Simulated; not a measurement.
Values are calculated unless marked as measured or tabulated.
Hs1.1+, configuration [Rn] 5f14 6d5 7s(up 1, down 0.9) (fractional occupations, a model configuration).

Code: a radial shooting solver on a logarithmic mesh with Libxc functionals. Model: scalar-relativistic Kohn-Sham, r2SCAN, spin-polarised, spherical densities, finite nucleus; open shells are filled with parallel spins first (spin-orbit coupling, left out, can overturn this in heavy ions); meta-GGA in the generalised Kohn-Sham scheme; Fermi nuclear charge, rms radius 5.97 fm (estimated from 0.836 A^(1/3) + 0.57 fm).

Energy parts (eV):
part                       energy
total                 -1157308.15
kinetic                1486513.13
electron-nucleus      -3042751.64
Hartree                 416234.30
exchange-correlation    -17303.94

Orbitals (lengths in bohr, moments of r in powers of bohr; <r^-3> diverges for s and p1/2; r(90%) holds 90 % of the orbital's charge):
| orbital | occ. | eigenvalue (eV) | <r^2> | <r^-3> | r(90%) | <r> |
|---|---|---|---|---|---|---|
| 1s down | 1 | -174311.8 | 0.0001598 | - | 0.0199 | 0.01051 |
| 1s up | 1 | -174311.8 | 0.0001598 | - | 0.0199 | 0.01051 |
| 2s up | 1 | -34906.52 | 0.002333 | - | 0.0696 | 0.04407 |
| 2s down | 1 | -34906.31 | 0.002333 | - | 0.0696 | 0.04407 |
| 2p up | 3 | -26893.95 | 0.002341 | 97510 | 0.0717 | 0.04358 |
| 2p down | 3 | -26893.76 | 0.002341 | 97510 | 0.0717 | 0.04358 |
| 3s up | 1 | -9280.462 | 0.01509 | - | 0.169 | 0.1146 |
| 3s down | 1 | -9280.439 | 0.01509 | - | 0.169 | 0.1146 |
| 3p up | 3 | -7125.218 | 0.01763 | 25300 | 0.185 | 0.1231 |
| 3p down | 3 | -7125.188 | 0.01763 | 25300 | 0.185 | 0.1231 |
| 3d up | 5 | -5708.681 | 0.01499 | 2336 | 0.175 | 0.1133 |
| 3d down | 5 | -5708.564 | 0.01499 | 2336 | 0.175 | 0.1133 |
| 4s up | 1 | -2607.131 | 0.06765 | - | 0.350 | 0.2448 |
| 4s down | 1 | -2607.000 | 0.06765 | - | 0.350 | 0.2448 |
| 4p up | 3 | -1907.143 | 0.08376 | 7230 | 0.391 | 0.2716 |
| 4p down | 3 | -1907.056 | 0.08376 | 7229 | 0.391 | 0.2716 |
| 4d up | 5 | -1365.073 | 0.09045 | 626.9 | 0.413 | 0.2806 |
| 4d down | 5 | -1364.946 | 0.09044 | 626.8 | 0.413 | 0.2806 |
| 4f up | 7 | -847.1246 | 0.08291 | 146.3 | 0.408 | 0.2680 |
| 4f down | 7 | -846.9895 | 0.08290 | 146.3 | 0.408 | 0.2679 |
| 5s up | 1 | -655.3037 | 0.2673 | - | 0.688 | 0.4891 |
| 5s down | 1 | -654.8802 | 0.2674 | - | 0.688 | 0.4892 |
| 5p up | 3 | -426.8959 | 0.3528 | 1971 | 0.794 | 0.5609 |
| 5p down | 3 | -426.5610 | 0.3530 | 1969 | 0.794 | 0.5611 |
| 5d up | 5 | -233.0354 | 0.4601 | 149.2 | 0.920 | 0.6372 |
| 5d down | 5 | -232.7663 | 0.4598 | 149.1 | 0.919 | 0.6371 |
| 6s up | 1 | -117.6309 | 1.191 | - | 1.46 | 1.033 |
| 6s down | 1 | -116.2946 | 1.165 | - | 1.44 | 1.022 |
| 6p up | 3 | -60.2656 | 1.900 | 344.8 | 1.87 | 1.301 |
| 6p down | 3 | -57.1647 | 1.835 | 365.0 | 1.83 | 1.278 |
| 5f up | 7 | -54.6851 | 0.7607 | 23.31 | 1.23 | 0.8036 |
| 5f down | 7 | -54.0489 | 0.7440 | 23.57 | 1.21 | 0.7964 |
| 7s up | 1 | -17.8715 | 7.128 | - | 3.62 | 2.524 |
| 6d up | 5 | -16.6592 | 4.234 | 13.85 | 2.89 | 1.917 |
| 7s down | 0.9 | -14.8473 | 8.290 | - | 3.94 | 2.717 |
| 6d down | 0 | -12.5359 | 4.658 | 13.61 | 3.08 | 1.991 |

The highest occupied level is 7s down at -14.847 eV. Spin moment in Bohr magnetons: 5.1. The electron density at the nucleus is 2.82e+07 e/bohr^3 (large components only). The spin density at the nucleus is 179.2 e/bohr^3 (1s 1.5, 2s -16.2, 3s 8.9, 4s 18.2, 5s 0.5, 6s -243.2, 7s 409.5). The density falls to 0.001 e/bohr^3 at r = 4.25 bohr. Summed over all electrons, <r^2> = 70.11 bohr^2, which gives a Langevin (diamagnetic) susceptibility term of -55.5 x 10^-6 cm^3/mol.

Time and hardware: the run behind this took 0.32 s of wall time on one thread (processor not recorded).
